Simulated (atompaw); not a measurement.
Logarithmic derivatives: praseodymium, PAW (atompaw)

atompaw 4.2.0.5 input, output lines left out:

```
Pr 59
GGA-PBESOL scalarrelativistic loggrid 2001 logderivrange -5 5 251
6 6 5 4 0 0
6 1 0
5 2 0
4 3 3
0 0 0
c
c
c
c
v
v
c
c
c
v
v
c
c
v
v
3
3.00 2.36 2.80 2.00
n
n
y
0.25
n
y
0.45
n
custom rrkj vanderbiltortho sinc
bessel
2.15
3.00
2.85
3.00
3.00
3.00
2.00
2.00
```

The phase is arctan(r·u′/u) with u = r·R(r), unwrapped; energies in Ry, scanned from -5 to 5 Ry. A pole is an energy at which the radial function vanishes at the test radius. The pseudo phase is shifted by a multiple of π to meet the all-electron one at the reference energy, and phase errors are pseudo minus all-electron; the curves can meet again beyond the range given. Levels narrower than the energy grid can be missing from the lists of poles.

| channel | radius (bohr) | reference energy (Ry) | poles, all-electron | poles, pseudo | unbroken range about the reference energy with phases within 0.05 rad | phase error 1 Ry above the reference energy (rad) |
| --- | --- | --- | --- | --- | --- | --- |
| s | 3.02 | -0.26 | -2.79, 2.76 | -2.79, 2.82 | the whole range | +0.004 |
| p | 3.02 | -0.09 | -1.36, 3.98 | -1.36, 3.00 | below 0.9 | -0.056 |
| d | 3.02 | -0.15 | 0.71 | 0.71 | below 2.4 | +0.000 |
| f | 3.02 | -0.09 | -0.03, 3.33 | -0.03, 3.51 | below 4.3 | +0.001 |

Phases in the s channel:

| E (Ry) | all-electron | pseudo |
| --- | --- | --- |
| -5.00 | 1.402 | 1.402 |
| -4.76 | 1.395 | 1.396 |
| -4.52 | 1.388 | 1.389 |
| -4.28 | 1.380 | 1.380 |
| -4.04 | 1.369 | 1.369 |
| -3.80 | 1.355 | 1.355 |
| -3.56 | 1.333 | 1.334 |
| -3.32 | 1.293 | 1.294 |
| -3.08 | 1.142 | 1.143 |
| -2.84 | -1.470 | -1.470 |
| -2.60 | -1.698 | -1.698 |
| -2.36 | -1.750 | -1.750 |
| -2.12 | -1.781 | -1.781 |
| -1.88 | -1.808 | -1.808 |
| -1.64 | -1.836 | -1.836 |
| -1.40 | -1.868 | -1.868 |
| -1.16 | -1.907 | -1.907 |
| -0.92 | -1.959 | -1.959 |
| -0.68 | -2.032 | -2.032 |
| -0.44 | -2.142 | -2.142 |
| -0.20 | -2.327 | -2.327 |
| 0.04 | -2.668 | -2.668 |
| 0.28 | -3.244 | -3.241 |
| 0.52 | -3.820 | -3.816 |
| 0.76 | -4.163 | -4.159 |
| 1.00 | -4.349 | -4.345 |
| 1.24 | -4.460 | -4.456 |
| 1.48 | -4.534 | -4.529 |
| 1.72 | -4.586 | -4.582 |
| 1.96 | -4.625 | -4.621 |
| 2.20 | -4.657 | -4.652 |
| 2.44 | -4.683 | -4.678 |
| 2.68 | -4.705 | -4.700 |
| 2.92 | -4.726 | -4.720 |
| 3.16 | -4.745 | -4.739 |
| 3.40 | -4.763 | -4.756 |
| 3.64 | -4.782 | -4.774 |
| 3.88 | -4.801 | -4.792 |
| 4.12 | -4.821 | -4.811 |
| 4.36 | -4.844 | -4.833 |
| 4.60 | -4.870 | -4.857 |
| 4.84 | -4.902 | -4.888 |

Cost: the atompaw run behind this took 1.9 min (wall time) on one thread (processor not recorded).
